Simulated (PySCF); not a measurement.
Cf⁸⁷⁺: ionisation energy

Cf⁸⁷⁺ [Ne] 3s1 [3s1/2^1, M_J = 1/2] → Cf⁸⁸⁺ [Ne], as a difference of total energies. All numbers are calculated (PySCF 2.14, the two-component X2C-1e Hamiltonian, in an uncontracted even-tempered set (17 s from 39 bohr⁻², ratio 2.4; 15 p from 51 bohr⁻², ratio 2.4; 4 d from 160 bohr⁻², ratio 2.6; 4 f from 240 bohr⁻², ratio 2.6)). Correlated levels: 1s2 frozen; the 50 highest virtual spinors dropped. "Screened" scales the spin-orbit matrix elements by Boettger's factors to mimic the two-electron term; Breit and QED terms are absent.

| method | ionisation energy (eV) |
| --- | --- |
| GHF (spin-free) | 14303.2 |
| GMP2 (spin-free) | 14304.1 |
| GHF (screened spin-orbit) | 14299.1 |
| GMP2 (screened spin-orbit) | 14300.0 |

Breit and QED terms and the two-electron picture change are absent.

For comparison: 14280 ± 250 eV (theoretical estimate listed by NIST; NIST Atomic Spectra Database, ionization energies).
